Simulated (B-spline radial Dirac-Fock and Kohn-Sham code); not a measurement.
# Electron momentum distribution of Fm²⁺: Compton profiles

System: fermium as Fm²⁺ in the configuration 1s2 2s2 2p6 3s2 3p6 3d10 4s2 4p6 4d10 4f14 5s2 5p6 5d10 5f12 6s2 6p6.

Input file task.json (cfg lists n, l and occupation; rrms is the nuclear radius in fm):

```json
{"items": [{
  "Z": 100,
  "q": 2,
  "cfg": [[1, 0, 2], [2, 0, 2], [2, 1, 6], [3, 0, 2], [3, 1, 6], [3, 2, 10], [4, 0, 2], [4, 1, 6], [4, 2, 10], [4, 3, 14], [5, 0, 2], [5, 1, 6], [5, 2, 10], [5, 3, 12], [6, 0, 2], [6, 1, 6]],
  "A": 257,
  "rrms": 5.8852,
  "do": ["scatter"],
  "s": [0.0, 0.04, 0.05, 0.06, 0.07, 0.09, 0.11, 0.14, 0.17, 0.21, 0.25, 0.31, 0.38, 0.47, 0.58, 0.71, 0.87, 1.07, 1.32, 1.62, 1.99, 2.44, 3.0],
  "pz": [0, 0.1, 0.2, 0.3, 0.4, 0.5, 0.6, 0.8, 1.0, 1.2, 1.4, 1.6, 1.8, 2.0, 2.5, 3.0, 4.0, 5.0, 7.0, 10.0, 15.0, 20.0, 30.0, 40.0, 60.0, 100.0],
  "hv_scatter": [2000, 8047.8, 10000, 17479.3, 20000, 100000, 200000, 1000000]
}]}
```

Command: `python xray_run.py task.json out`

Model: the impulse approximation on configuration-average Dirac-Fock orbitals. Program: a B-spline atomic structure program. pz is in atomic units of momentum; subshell profiles are per electron, for a selection of subshells; open shells are spread over both j values by their weights.

```
 pz   J total   J 2s1/2   J 3d3/2   J 5p3/2   J 6p3/2
0.8     8.758    0.0234    0.0218     0.146     0.301
  1     8.188    0.0234    0.0218     0.144     0.231
1.2     7.620    0.0234    0.0218     0.141     0.162
1.4     7.111    0.0233    0.0218     0.137     0.105
1.6     6.678    0.0233    0.0218     0.131    0.0646
1.8     6.314    0.0233    0.0218     0.123    0.0394
  2     5.997    0.0232    0.0218     0.115    0.0256
2.5     5.292    0.0231    0.0218    0.0897    0.0165
  3     4.609    0.0229    0.0218    0.0640    0.0161
  4     3.389    0.0226    0.0218    0.0270   0.00964
  5     2.590    0.0221    0.0218    0.0135   0.00355
  7     1.846    0.0209    0.0217    0.0113   0.00166
 10     1.212    0.0186    0.0209   0.00419  0.000756
 15    0.6156    0.0141    0.0173   0.00129  0.000182
 20    0.3554   0.00967    0.0121  0.000823  0.000122
 30    0.1459   0.00363   0.00424  0.000108  1.57e-05
 40   0.07153   0.00123   0.00128  8.80e-05  1.25e-05
 60   0.02394  0.000545  0.000131  3.67e-05  5.25e-06
100  0.005964  0.000387  3.96e-06  3.27e-06    < 1e-6
```

Q: What is the peak value J(0), and which subshell contributes most to it?

A: J(0) = 9.833. The 6p3/2 subshell gives the largest part, 16 %.

Mean momentum ⟨p⟩ by subshell (a.u.): 1s1/2 132, 2s1/2 46.8, 2p1/2 60.3, 2p3/2 45.6, 3s1/2 22.8, 3p1/2 27.1, 3p3/2 22.7, 3d3/2 27.3, 3d5/2 26.0, 4s1/2 12.3, 4p1/2 13.8, 4p3/2 12.1, 4d3/2 13.6, 4d5/2 13.1, 4f5/2 14.5, 4f7/2 14.3, 5s1/2 6.33, 5p1/2 6.83, 5p3/2 5.97, 5d3/2 6.13, 5d5/2 5.88, 5f5/2 4.82, 5f7/2 4.65, 6s1/2 2.61, 6p1/2 2.66, 6p3/2 2.13.

Values without a named source are computed, but for edge energies of neutral atoms, which are taken from tables.
